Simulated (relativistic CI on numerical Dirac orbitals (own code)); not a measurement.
# Line list: Electric-dipole lines, Md⁴⁴⁺

Method of calculation: Dirac-Coulomb-Breit CI, orbitals from a KLI potential per configuration, model QED (radiative potential, 1s self-energy scaled to tabulated hydrogen-like ionisation energies), unscaled Slater integrals (own radial code, finite nucleus).

CI space (outside the closed core [Ar] 3d10): 4s2 4p6 4d10 4f11, 4s2 4p6 4d9 4f12, 4s2 4p6 4d10 4f10 5s, 4s2 4p6 4d8 4f13, 4s2 4p6 4d10 4f9 5s2, 4s2 4p6 4d10 4f10 5p, 4s2 4p5 4d10 4f12, 4s2 4p6 4d10 4f9 5s 5p, 4s2 4p6 4d10 4f10 5d, 4s2 4p6 4d9 4f11 5s, 4s2 4p6 4d10 4f9 5p2, 4s2 4p4 4d10 4f13, 4s2 4p6 4d9 4f10 5s2, 4s 4p6 4d10 4f12, 4s2 4p5 4d9 4f13, 4s2 4p6 4d10 4f10 6s, 4p6 4d10 4f13, 4s 4p6 4d9 4f13, 4s 4p6 4d10 4f11 5s, 4s 4p5 4d10 4f13, 4p6 4d10 4f12 5s, 4p6 4d10 4f12 5p. Levels of other configurations are missing.

| λ vac (nm) | Lower | Upper | A (s⁻¹) | gf | Branching (%) |
| --- | --- | --- | --- | --- | --- |
| 2.6992 | 4s2 4p6 4d10 4f11 4I°_15/2 [1] | 4s2 4p6 4d9 4f12 2I_13/2 [332] | 6.86e+11 | 1.05e+00 | 15.5 |
| 2.8095 | 4s2 4p6 4d10 4f11 4I°_15/2 [1] | 4s2 4p6 4d9 4f12 4H_13/2 [277] | 5.59e+12 | 9.26e+00 | 94.1 |
| 2.8161 | 4s2 4p6 4d10 4f11 2H°_11/2 [3] | 4s2 4p6 4d9 4f12 2G_9/2 [289] | 4.37e+12 | 5.19e+00 | 84.6 |
| 2.8202 | 4s2 4p6 4d10 4f11 4I°_13/2 [7] | 4s2 4p6 4d9 4f12 2I_13/2 [332] | 8.76e+11 | 1.46e+00 | 19.7 |
| 2.8351 | 4s2 4p6 4d10 4f11 2H°_9/2 [8] | 4s2 4p6 4d9 4f12 2G_7/2 [343] | 2.19e+12 | 2.11e+00 | 50.4 |
| 2.8463 | 4s2 4p6 4d10 4f11 4G°_11/2 [9] | 4s2 4p6 4d9 4f12 4F_9/2 [339] | 3.30e+12 | 4.00e+00 | 67.5 |
| 2.8489 | 4s2 4p6 4d10 4f11 4G°_9/2 [13] | 4s2 4p6 4d9 4f12 4F_7/2 [351] | 3.30e+12 | 3.21e+00 | 74.6 |
| 2.8493 | 4s2 4p6 4d10 4f11 4I°_13/2 [7] | 4s2 4p6 4d9 4f12 4H_11/2 [313] | 2.97e+12 | 4.34e+00 | 70.0 |
| 2.8509 | 4s2 4p6 4d10 4f11 2G°_9/2 [2] | 4s2 4p6 4d9 4f12 2F_7/2 [275] | 4.00e+12 | 3.90e+00 | 92.1 |
| 2.8531 | 4s2 4p6 4d10 4f11 2F°_7/2 [6] | 4s2 4p6 4d9 4f12 2D_5/2 [299] | 3.50e+12 | 2.56e+00 | 80.0 |
| 2.8581 | 4s2 4p6 4d10 4f11 4F°_7/2 [10] | 4s2 4p6 4d9 4f12 4F_5/2 [335] | 2.36e+12 | 1.74e+00 | 60.0 |
| 2.8602 | 4s2 4p6 4d10 4f11 2K°_15/2 [12] | 4s2 4p6 4d9 4f12 2K_15/2 [337] | 8.57e+11 | 1.68e+00 | 27.5 |
| 2.8612 | 4s2 4p6 4d10 4f11 4D°_7/2 [20] | 4s2 4p6 4d9 4f12 4P_5/2 [366] | 4.30e+12 | 3.17e+00 | 87.8 |
| 2.8698 | 4s2 4p6 4d10 4f11 2K°_15/2 [12] | 4s2 4p6 4d9 4f12 2I_13/2 [332] | 2.58e+12 | 4.47e+00 | 58.3 |
| 2.8762 | 4s2 4p6 4d10 4f11 2D°_5/2 [5] | 4s2 4p6 4d9 4f12 2P_3/2 [287] | 2.30e+12 | 1.14e+00 | 66.9 |
| 2.8805 | 4s2 4p6 4d10 4f11 2I°_13/2 [16] | 4s2 4p6 4d9 4f12 2I_11/2 [349] | 1.60e+12 | 2.38e+00 | 45.9 |
| 2.8898 | 4s2 4p6 4d10 4f11 4G°_11/2 [9] | 4s2 4p6 4d9 4f12 4H_11/2 [313] | 8.52e+11 | 1.28e+00 | 20.0 |
| 2.8925 | 4s2 4p6 4d10 4f11 2G°_9/2 [2] | 4s2 4p6 4d9 4f12 2G_9/2 [260] | 3.12e+12 | 3.91e+00 | 90.4 |
| 2.8999 | 4s2 4p6 4d10 4f11 2F°_7/2 [6] | 4s2 4p6 4d9 4f12 2F_7/2 [286] | 2.02e+12 | 2.04e+00 | 72.9 |
| 2.9087 | 4s2 4p6 4d10 4f11 2L°_17/2 [19] | 4s2 4p6 4d9 4f12 2K_15/2 [337] | 2.01e+12 | 4.07e+00 | 64.4 |
| 2.9198 | 4s2 4p6 4d10 4f11 2P°_3/2 [4] | 4s2 4p6 4d9 4f12 2P_3/2 [257] | 2.14e+12 | 1.10e+00 | 69.9 |
| 2.9355 | 4s2 4p6 4d10 4f11 2H°_11/2 [3] | 4s2 4p6 4d9 4f12 2H_11/2 [245] | 2.64e+12 | 4.10e+00 | 95.0 |
| 2.9446 | 4s2 4p6 4d10 4f11 4I°_15/2 [1] | 4s2 4p6 4d9 4f12 4I_15/2 [233] | 2.20e+12 | 4.57e+00 | 97.8 |
| 2.9495 | 4s2 4p6 4d10 4f11 2L°_17/2 [19] | 4s2 4p6 4d9 4f12 2L_17/2 [314] | 8.93e+11 | 2.10e+00 | 94.4 |
| 2.9671 | 4s2 4p6 4d10 4f11 2I°_13/2 [16] | 4s2 4p6 4d9 4f12 2I_13/2 [292] | 1.67e+12 | 3.08e+00 | 68.5 |
| 2.9729 | 4s2 4p6 4d10 4f11 4I°_13/2 [7] | 4s2 4p6 4d9 4f12 2I_13/2 [264] | 7.08e+11 | 1.31e+00 | 76.2 |
| 2.9856 | 4s2 4p6 4d10 4f11 2H°_9/2 [8] | 4s2 4p6 4d9 4f12 4G_9/2 [273] | 9.14e+11 | 1.22e+00 | 55.1 |
| 3.0125 | 4s2 4p6 4d10 4f11 2P°_3/2 [4] | 4s2 4p6 4d9 4f12 2D_5/2 [231] | 1.18e+12 | 9.59e-01 | 91.3 |
| 3.0238 | 4s2 4p6 4d10 4f11 2D°_5/2 [5] | 4s2 4p6 4d9 4f12 2F_7/2 [239] | 8.98e+11 | 9.84e-01 | 93.9 |
| 3.0393 | 4s2 4p6 4d10 4f11 2G°_9/2 [2] | 4s2 4p6 4d9 4f12 4G_11/2 [220] | 5.22e+11 | 8.68e-01 | 83.4 |

Terms are leading LS components. Brackets give the number of a level in order of energy, since labels repeat. The list gives strong lines, with weight on those to low levels, without lines whose two gauges differ by over a factor of 2.5, among the lowest 400 of 9886 levels, so that lines to higher ones, which can be the strongest, are missing. Levels whose partners in the same complex of configurations lie outside the list can be far off, and so can their lines. Rates are taken at the computed energies, electric ones in the length gauge.

At this charge energies of transitions that change n are usually good to better than 1 %, and those within a shell (Δn = 0) to a few per cent.

LS names give the leading component of a level, which can be under half, so a name can repeat, a term be missing and a line seem to break the LS rules.

Cost: the calculation behind this took 20 s on one thread (processor not recorded).
